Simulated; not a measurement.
Reactions of H8OSi2Sn (`[SiH3][SiH2][O][SnH3]`).

Program: an electronic-structure code. Geometries: PBE0-D4/def2-TZVP. ΔE: electronic, gas phase. CCSD(T)/CBS is the MP2 limit (def2-TZVPP, def2-QZVPP) plus CCSD(T) − MP2 in def2-TZVPP, frozen cores. This one scheme is used for every species. def2 core potentials past Kr. For As, Sc, Sn outer-core shells are correlated without core-valence functions, which leaves a few kJ/mol of doubt a bond. Scalar relativity is left out up to krypton. Each species was taken in one conformer, which may not be the lowest.

```json
{"reaction": "`[SiH3][SiH2][O][SnH3]` + `OBF` → `OB(F)[SiH3]` + `[SiH3][O][SnH3]`", "CCSD/CBS(def2) (kcal/mol)": "5.6", "MP2/CBS(def2) (kcal/mol)": "5.8", "CCSD(T)/CBS(def2) (kcal/mol)": "5.7"}
{"reaction": "`[SiH3][SiH2][O][SnH3]` + `N[AsH2]` → `N[AsH][SiH3]` + `[SiH3][O][SnH3]`", "CCSD/CBS(def2) (kcal/mol)": "-6.8", "MP2/CBS(def2) (kcal/mol)": "-8.6", "CCSD(T)/CBS(def2) (kcal/mol)": "-6.9"}
{"reaction": "`[SiH3][SiH2][O][SnH3]` + `CC=N` → `N=[CH][SnH3]` + `CO[SiH2][SiH3]`", "CCSD/CBS(def2) (kcal/mol)": "34.5", "MP2/CBS(def2) (kcal/mol)": "35.8", "CCSD(T)/CBS(def2) (kcal/mol)": "34.4"}
{"reaction": "`[SiH3][SiH2][O][SnH3]` + `C#CN` → `C#C[NH][SnH3]` + `O[SiH2][SiH3]`", "CCSD/CBS(def2) (kcal/mol)": "8.0", "MP2/CBS(def2) (kcal/mol)": "7.1", "CCSD(T)/CBS(def2) (kcal/mol)": "7.7"}
{"reaction": "`[SiH3][SiH2][O][SnH3]` + `O=CO` → `O=C[O][SnH3]` + `O[SiH2][SiH3]`", "CCSD/CBS(def2) (kcal/mol)": "-1.6", "MP2/CBS(def2) (kcal/mol)": "-2.2", "CCSD(T)/CBS(def2) (kcal/mol)": "-2.2"}
{"reaction": "`[SiH3][SiH2][O][SnH3]` + `[CH3][AlH][OH]` → `[CH3][AlH][O][SiH2][SiH3]` + `[OH][SnH3]`", "CCSD/CBS(def2) (kcal/mol)": "0.0", "MP2/CBS(def2) (kcal/mol)": "0.2", "CCSD(T)/CBS(def2) (kcal/mol)": "0.0"}
{"reaction": "`[SiH3][SiH2][O][SnH3]` + `BN(C)[SiH2]Cl` → `Cl[SiH2][O][SnH3]` + `BN(C)[SiH2][SiH3]`", "CCSD/CBS(def2) (kcal/mol)": "-3.8", "MP2/CBS(def2) (kcal/mol)": "-4.0", "CCSD(T)/CBS(def2) (kcal/mol)": "-4.0"}
{"reaction": "`[SiH3][SiH2][O][SnH3]` + `[NH2][Sc]([OH])[O][SiH3]` → `[NH2][Sc]([O][SiH3])[O][SiH3]` + `[SiH3][O][SnH3]`", "CCSD/CBS(def2) (kcal/mol)": "-28.6", "MP2/CBS(def2) (kcal/mol)": "-29.4", "CCSD(T)/CBS(def2) (kcal/mol)": "-27.8"}
{"reaction": "`[SiH3][SiH2][O][SnH3]` + `NCF` → `N[SiH2][SiH3]` + `FC[O][SnH3]`", "CCSD/CBS(def2) (kcal/mol)": "17.0", "MP2/CBS(def2) (kcal/mol)": "17.2", "CCSD(T)/CBS(def2) (kcal/mol)": "16.7"}
{"reaction": "`[SiH3][SiH2][O][SnH3]` + `COB(N)O` → `COB(N)O[SiH3]` + `[SiH3][O][SnH3]`", "CCSD/CBS(def2) (kcal/mol)": "-22.8", "MP2/CBS(def2) (kcal/mol)": "-23.8", "CCSD(T)/CBS(def2) (kcal/mol)": "-22.0"}
```

Largest T1 diagnostic: 0.017, for `O=C[O][SnH3]`.

Wall times of runs on species here (5 to 15 atoms): PBE0-D4/def2-TZVPP single point (27 runs), 0.6 to 7.5 s each on 2 to 4 threads, plus one NVIDIA H100 GPU for 3 of the runs; PBE0-D4/def2-TZVP relaxation (27 runs), 4.1 s to 2.1 min each on 2 to 4 threads, plus one NVIDIA H100 GPU for 3 of the runs; CCSD(T)/def2-TZVPP single point (27 runs), 2.4 s to 18 min each on 2 to 4 threads, plus one NVIDIA H100 GPU for 5 of the runs; CCSD(T)/def2-QZVPP single point (5 runs), 20 s to 8 min each on 2 to 4 threads, plus one NVIDIA H100 GPU for one of the runs. They ran on various AMD EPYC, Arm Neoverse and Intel Xeon processors (where recorded). Some hosts and some GPUs were shared with other jobs. The program was a development build.
